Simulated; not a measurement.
Cr, septet.

The input:
Input:
```yaml
crystal:
  periodic: [false, false, false]
  atoms:
    - {symbol: Cr, position_ang: [0.00000000, 0.00000000, 0.00000000]}
basis:
  gaussian:
    orbitals: cc-pVTZ
hamiltonian:
  xc: {name: B97M-V}
magnetization: {spin_polarized: true, initial_magnetization: 6}
accuracy: high
```

What does this run give for the number of basis functions, <S^2>?


The number of basis functions is 68 and the <S^2> is 12.000.

Roughly what does it cost on one core?

about 14 core-seconds (a rough figure).
